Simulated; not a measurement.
The gradient vanishes at this geometry of [BH4O3]+ (point group C2v).

```xyz
8

O      1.1776     1.1267     0.0000
B      0.0002     0.5180     0.0000
O     -1.1765     1.1278     0.0000
O     -0.0005    -1.0250     0.0000
H      2.0463     0.6973     0.0000
H     -2.0457     0.6993     0.0000
H     -0.8139    -1.5716     0.0000
H      0.8124    -1.5724     0.0000
```
Charge +1, spin multiplicity 1.

**Question.** Minimum or saddle, according to PBE/def2-TZVP, restricted?

**Answer.** Saddle of order 2, 168i, 126i cm⁻¹. Harmonic wavenumbers (cm⁻¹): 168i, 126i, 316, 370, 387, 440, 576, 636, 735, 849, 856, 1160, 1620, 1651, 3585, 3672, 3774, 3779. The lowest imaginary mode moves mainly H6, H5, H8, H7. Stepping along it and relaxing lowers the energy by 0.48 kJ/mol: the bonds are kept (that point against this one: another conformation, H–O–B–O torsions 15/18/162° against 0/180°), and the point group is then C2 (first-order saddle, 86i cm⁻¹). Further pushes lead 0.01 kJ/mol lower still, to a minimum (same bonds; C1). Another start of this set ends 49.7 kJ/mol lower than the final point (same bonds; that end against this one: B–O 1.33/1.50 against 1.33/1.55 Å; sorted bond angles differing by up to 15°; H–O–B–O torsions 1/9/171° against 8/17/18/22/159/161°; Cs).
